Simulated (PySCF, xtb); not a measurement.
C₂H₅ClF₂Si, SMILES FC(F)([SiH2]Cl)C.

GFN2-xTB run with xtb at its own geometry gives an orbital gap of 5.36 eV and a dipole moment of 2.46 D.

Coordinates come from a PBE0-D3(BJ)/def2-SVP optimisation. The structure was generated by enumeration, and PubChem lists no compound with its InChIKey, so it may never have been made. The values are those of a single conformer.

Q: What does PBE0/def2-TZVP run with PySCF give? (The exact figures need the calculation; the answer reports its results.)

A: gap 8.45 eV (levels -8.56 and -0.11 eV), dipole 1.51 D.
